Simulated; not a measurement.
Reactions of `C[Si]1(S)CO1`.

Gas-phase electronic energies from the program, PBE0-D4/def2-TZVP geometries. CCSD(T)/CBS is the MP2 limit (def2-TZVPP, def2-QZVPP) plus CCSD(T) − MP2 in def2-TZVPP, frozen cores. This one scheme is used for every species, atoms too. Functionals use def2-TZVPP. B3LYP here is the variant with VWN-RPA as its local correlation; programs differ in this. No spin–orbit coupling; open shells (•) take unrestricted orbitals. Spin–orbit coupling would lower the free atoms: a little for C, O, S, Si. For Ge, Se outer-core shells are correlated without core-valence functions, so the limit isn't a true one: a few kJ/mol of doubt a bond, and 10 to 20 or more in all where bonds break to atoms. Scalar relativity is left out up to krypton. One conformer a species, not always the lowest.

```json
{"reaction": "`C[Si]1(S)CO1` + H₂Se → `C[Si]1([SeH])CO1` + H₂S", "PBE0-D4 (kcal/mol)": "-0.5", "HF/CBS(def2) (kcal/mol)": "-0.1", "B3LYP-D4 (kcal/mol)": "-0.4", "B2PLYP (kcal/mol)": "-0.3"}
{"reaction": "`C[Si]1(S)CO1` + H₂O → `O[Si]1(S)CO1` + CH₄", "PBE0-D4 (kcal/mol)": "-22.6", "HF/CBS(def2) (kcal/mol)": "-28.4", "B3LYP-D4 (kcal/mol)": "-24.9", "B2PLYP (kcal/mol)": "-25.7"}
{"reaction": "`C[Si]1(S)CO1` + H₂ → `C[SiH]1CO1` + H₂S", "PBE0-D4 (kcal/mol)": "13.0", "HF/CBS(def2) (kcal/mol)": "6.4", "B3LYP-D4 (kcal/mol)": "12.3", "B2PLYP (kcal/mol)": "11.1"}
{"reaction": "`C[Si]1(S)CO1` + H₂ → `S[SiH]1CO1` + CH₄", "PBE0-D4 (kcal/mol)": "-2.6", "HF/CBS(def2) (kcal/mol)": "-7.8", "B3LYP-D4 (kcal/mol)": "-3.1", "B2PLYP (kcal/mol)": "-4.2"}
{"reaction": "`C[Si]1(S)CO1` → 2 C• + 6 H• + O• + S• + Si•", "PBE0-D4 (kcal/mol)": "981.8", "HF/CBS(def2) (kcal/mol)": "703.9", "B3LYP-D4 (kcal/mol)": "976.2", "B2PLYP (kcal/mol)": "966.6"}
{"reaction": "`C[Si]1(S)CO1` + `O[SiH](F)[NH][GeH3]` → `C[N]([GeH3])[SiH](O)F` + `S[SiH]1CO1`", "PBE0-D4 (kcal/mol)": "23.1", "HF/CBS(def2) (kcal/mol)": "23.5", "B3LYP-D4 (kcal/mol)": "22.4", "B2PLYP (kcal/mol)": "23.1"}
{"reaction": "`C[Si]1(S)CO1` → `[CH2]` (triplet) + `S[SiH]1CO1`", "PBE0-D4 (kcal/mol)": "117.4", "HF/CBS(def2) (kcal/mol)": "81.6", "B3LYP-D4 (kcal/mol)": "116.0", "B2PLYP (kcal/mol)": "115.2"}
{"reaction": "`C[Si]1(S)CO1` + HCl → `C[Si]1(Cl)CO1` + H₂S", "PBE0-D4 (kcal/mol)": "-8.0", "HF/CBS(def2) (kcal/mol)": "-11.1", "B3LYP-D4 (kcal/mol)": "-8.9", "B2PLYP (kcal/mol)": "-9.2"}
{"reaction": "`C[Si]1(S)CO1` + `S[Si]Cl` → `CS[Si]Cl` + `S[SiH]1CO1`", "PBE0-D4 (kcal/mol)": "16.7", "HF/CBS(def2) (kcal/mol)": "17.8", "B3LYP-D4 (kcal/mol)": "16.3", "B2PLYP (kcal/mol)": "16.7"}
```

Question: Give the CCSD(T)/CBS values in the same order. (Estimate.)

Answer: the program gave: -1.0, -23.7, 12.6, -2.5, 980.3, 23.1, 117.8, -8.5, 17.0 kcal/mol.

Largest T1 diagnostic: 0.014, for `S[Si]Cl`.

Wall times of runs on species here (2 to 14 atoms): PBE0-D4/def2-TZVPP single point (17 runs), 0.05 to 16 s each on 2 to 4 threads, plus one NVIDIA H100 GPU for one of the runs; PBE0-D4/def2-TZVP vibrational analysis (12 runs), 0.15 s to 2.3 min each on 2 to 4 threads, plus one NVIDIA H100 GPU for one of the runs; CCSD(T)/def2-QZVPP single point (9 runs), 0.15 to 13 s each on 2 to 4 threads, plus one NVIDIA H100 GPU for one of the runs; MP2/def2-QZVPP single point (8 runs), 7 to 67 s each on 2 to 4 threads, plus one NVIDIA H100 GPU for 2 of the runs. They ran on various AMD EPYC, Arm Neoverse and Intel Xeon processors (where recorded). Some hosts and some GPUs were shared, and the program was a development build.
